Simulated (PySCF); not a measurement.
## Removal energies of Po⁶⁺ from EOM-IP-GCCSD

Reference: closed-shell Po⁶⁺, [Xe] 4f14 5d10; one electron is removed. Calculated with PySCF 2.14, two-component X2C-1e with screened spin-orbit coupling, x2c-TZVPPall-2c with one added diffuse shell each of s, p, d, f type (12s12p10d4f, 126 functions); frozen [Kr] 4d10 4f14; the 24 highest virtual spinors dropped; of the others 110 kept and the rest restored at second order. No Breit or QED terms. Binding energies in eV.

```
level  Koopmans  second order  EOM-CCSD
5d3/2    112.83        111.78    112.18
5d5/2    108.89        107.94    108.33
```

For comparison, the ionisation energy of Po⁶⁺ is 108 ± 2 eV (theoretical estimate listed by NIST; NIST Atomic Spectra Database, ionization energies).

Only part of the computed levels is shown.

Time and hardware: the PySCF run behind this lasted 17 s of wall time on 4 threads of Arm Neoverse V2. The host was shared, so the time is rough. Work shared with other runs, such as the integrals, isn't counted.
